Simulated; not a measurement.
Coulomb parameter of the 5f shell of the einsteinium ion Es+ in the model configuration [Rn] 5f10.5 7s1.5, as a second difference U = [E(n + 0.5) + E(n - 0.5) - 2 E(n)] / (0.5)^2 with all orbitals relaxed. "Bare": the charge of the atom changes with n. "Screened": the 7s shell takes up the change at fixed total charge, which measures U(5f,5f) + U(7s,7s) - 2 U(5f,7s). Method: Dirac Kohn-Sham, PBE, spin-unpolarised, spherical densities, finite nucleus; open shells are shared between the two j in proportion to 2j + 1; Fermi nuclear charge, rms radius 5.85 fm (estimated from 0.836 A^(1/3) + 0.57 fm); computed with a radial shooting solver on a logarithmic mesh with Libxc functionals. Estimate both.

Answer. U(bare) = 13.079 eV, U(screened by 7s) = 4.218 eV.

Time and hardware: 5 timed runs behind this took 0.21 to 0.23 s of wall time each (median 0.22 s), on one thread (processor not recorded).
